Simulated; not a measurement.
Reactions of CHBrClN, SMILES `N=C(Cl)Br`.

Gas-phase electronic energies from the program, PBE0-D4/def2-TZVP geometries. CBS: MP2 limit from def2 TZ/QZ plus the TZ coupled-cluster correction, frozen cores. This one scheme is used for every species, atoms too. Functionals use def2-TZVPP. No spin–orbit coupling; open shells (•) take unrestricted orbitals. Spin–orbit coupling would lower the free atoms: a little for C, Cl; clearly for Br. Bonds to Br are less sure, by a few kJ/mol each and by 10 to 20 or more in all where they break to atoms, as the def2 sets lack core-valence functions. Scalar relativity is left out up to krypton. Each species was taken in one conformer, which may not be the lowest.

| reaction | CCSD(T)/CBS(def2) (kJ/mol) |
| --- | --- |
| `N=C(Cl)Br` + H₂O → `N=C(O)Br` + HCl | -9 |
| `N=C(Cl)Br` + NH₃ → `N=C(N)Br` + HCl | -35 |
| `N=C(Cl)Br` + H₂ → `N=CCl` + HBr | -72 |
| `N=C(Cl)Br` + `C=C=N` → `C=C=NC(=N)Cl` + HBr | ? |
| `N=C(Cl)Br` → Br• + C• + Cl• + H• + N• | 1633 |

**Question.** Fill in the missing values. (An estimate is asked.)

**Answer.** The calculation gave: `N=C(Cl)Br` + `C=C=N` → `C=C=NC(=N)Cl` + HBr: -19.6 kJ/mol.

Largest T1 diagnostic: 0.015, for `C=C=N`.

Wall-clock times of runs on species here (2 to 9 atoms): PBE0-D4/def2-TZVPP single point (11 runs), 0.05 to 3.1 s each; PBE0-D4/def2-TZVP vibrational analysis (11 runs), 0.15 s to 1.8 min each. They ran on 2 to 4 threads of various AMD EPYC and Arm Neoverse processors (where recorded). Some hosts were shared, and the program was a development build.
